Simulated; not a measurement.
The numbers below are computed, except where a source is named.
Fr2+, configuration [Hg] 6p5.

Code: a radial shooting solver on a logarithmic mesh with Libxc functionals. Model: scalar-relativistic Kohn-Sham, SCAN, spin-polarised, spherical densities, finite nucleus; open shells are filled with parallel spins first (spin-orbit coupling, left out, can overturn this in heavy ions); meta-GGA in the generalised Kohn-Sham scheme; Fermi nuclear charge, rms radius 5.6951 fm.

Energy parts (eV):
| part | energy |
|---|---|
| total | -659908.12 |
| kinetic | 759148.19 |
| electron-nucleus | -1655675.62 |
| Hartree | 248291.32 |
| exchange-correlation | -11672.01 |

Orbitals (lengths in bohr, moments of r in powers of bohr; <r^-3> diverges for s and p1/2; r(90%) holds 90 % of the orbital's charge):
[
 {"orbital": "1s up", "occ.": "1", "eigenvalue (eV)": "-101440.2", "<r^-3>": "-", "<1/r>": "111.3", "r(90%)": "0.0273"},
 {"orbital": "1s down", "occ.": "1", "eigenvalue (eV)": "-101440.1", "<r^-3>": "-", "<1/r>": "111.3", "r(90%)": "0.0273"},
 {"orbital": "2s up", "occ.": "1", "eigenvalue (eV)": "-18604.67", "<r^-3>": "-", "<1/r>": "26.23", "r(90%)": "0.0969"},
 {"orbital": "2s down", "occ.": "1", "eigenvalue (eV)": "-18604.65", "<r^-3>": "-", "<1/r>": "26.23", "r(90%)": "0.0969"},
 {"orbital": "2p up", "occ.": "3", "eigenvalue (eV)": "-15730.88", "<r^-3>": "37610", "<1/r>": "22.51", "r(90%)": "0.0934"},
 {"orbital": "2p down", "occ.": "3", "eigenvalue (eV)": "-15730.85", "<r^-3>": "37610", "<1/r>": "22.51", "r(90%)": "0.0934"},
 {"orbital": "3s up", "occ.": "1", "eigenvalue (eV)": "-4616.419", "<r^-3>": "-", "<1/r>": "9.710", "r(90%)": "0.235"},
 {"orbital": "3s down", "occ.": "1", "eigenvalue (eV)": "-4616.398", "<r^-3>": "-", "<1/r>": "9.710", "r(90%)": "0.235"},
 {"orbital": "3p up", "occ.": "3", "eigenvalue (eV)": "-3802.555", "<r^-3>": "8934", "<1/r>": "8.644", "r(90%)": "0.244"},
 {"orbital": "3p down", "occ.": "3", "eigenvalue (eV)": "-3802.531", "<r^-3>": "8934", "<1/r>": "8.644", "r(90%)": "0.244"},
 {"orbital": "3d up", "occ.": "5", "eigenvalue (eV)": "-3032.030", "<r^-3>": "1038", "<1/r>": "8.060", "r(90%)": "0.230"},
 {"orbital": "3d down", "occ.": "5", "eigenvalue (eV)": "-3032.002", "<r^-3>": "1038", "<1/r>": "8.060", "r(90%)": "0.230"},
 {"orbital": "4s up", "occ.": "1", "eigenvalue (eV)": "-1136.835", "<r^-3>": "-", "<1/r>": "4.206", "r(90%)": "0.500"},
 {"orbital": "4s down", "occ.": "1", "eigenvalue (eV)": "-1136.807", "<r^-3>": "-", "<1/r>": "4.206", "r(90%)": "0.500"},
 {"orbital": "4p up", "occ.": "3", "eigenvalue (eV)": "-869.3233", "<r^-3>": "2272", "<1/r>": "3.751", "r(90%)": "0.542"},
 {"orbital": "4p down", "occ.": "3", "eigenvalue (eV)": "-869.2985", "<r^-3>": "2272", "<1/r>": "3.751", "r(90%)": "0.542"},
 {"orbital": "4d up", "occ.": "5", "eigenvalue (eV)": "-577.8932", "<r^-3>": "237.9", "<1/r>": "3.382", "r(90%)": "0.580"},
 {"orbital": "4d down", "occ.": "5", "eigenvalue (eV)": "-577.8576", "<r^-3>": "237.9", "<1/r>": "3.382", "r(90%)": "0.580"},
 {"orbital": "4f up", "occ.": "7", "eigenvalue (eV)": "-262.7766", "<r^-3>": "51.05", "<1/r>": "3.018", "r(90%)": "0.622"},
 {"orbital": "4f down", "occ.": "7", "eigenvalue (eV)": "-262.7259", "<r^-3>": "51.06", "<1/r>": "3.018", "r(90%)": "0.622"},
 {"orbital": "5s up", "occ.": "1", "eigenvalue (eV)": "-241.3314", "<r^-3>": "-", "<1/r>": "1.833", "r(90%)": "1.06"},
 {"orbital": "5s down", "occ.": "1", "eigenvalue (eV)": "-241.3117", "<r^-3>": "-", "<1/r>": "1.832", "r(90%)": "1.06"},
 {"orbital": "5p down", "occ.": "3", "eigenvalue (eV)": "-162.5149", "<r^-3>": "480.8", "<1/r>": "1.586", "r(90%)": "1.21"},
 {"orbital": "5p up", "occ.": "3", "eigenvalue (eV)": "-162.5024", "<r^-3>": "481.2", "<1/r>": "1.587", "r(90%)": "1.21"},
 {"orbital": "5d up", "occ.": "5", "eigenvalue (eV)": "-74.7523", "<r^-3>": "38.40", "<1/r>": "1.274", "r(90%)": "1.52"},
 {"orbital": "5d down", "occ.": "5", "eigenvalue (eV)": "-74.6569", "<r^-3>": "38.53", "<1/r>": "1.276", "r(90%)": "1.52"},
 {"orbital": "6s up", "occ.": "1", "eigenvalue (eV)": "-44.9895", "<r^-3>": "-", "<1/r>": "0.7408", "r(90%)": "2.50"},
 {"orbital": "6s down", "occ.": "1", "eigenvalue (eV)": "-43.9195", "<r^-3>": "-", "<1/r>": "0.7453", "r(90%)": "2.50"},
 {"orbital": "6p up", "occ.": "3", "eigenvalue (eV)": "-27.6904", "<r^-3>": "67.87", "<1/r>": "0.5964", "r(90%)": "3.07"},
 {"orbital": "6p down", "occ.": "2", "eigenvalue (eV)": "-26.6570", "<r^-3>": "67.12", "<1/r>": "0.5934", "r(90%)": "3.10"}
]

The highest occupied level is 6p down at -26.657 eV. The spin density at the nucleus is -6.21 e/bohr^3 (1s -0.42, 2s 0.17, 3s 0.89, 4s 1.41, 5s 4.49, 6s -12.75).

Empty levels of this run are not shown, since the potential may be unsettled where no density lies.

The run behind this needed 0.52 s (wall time) on one thread (processor not recorded).
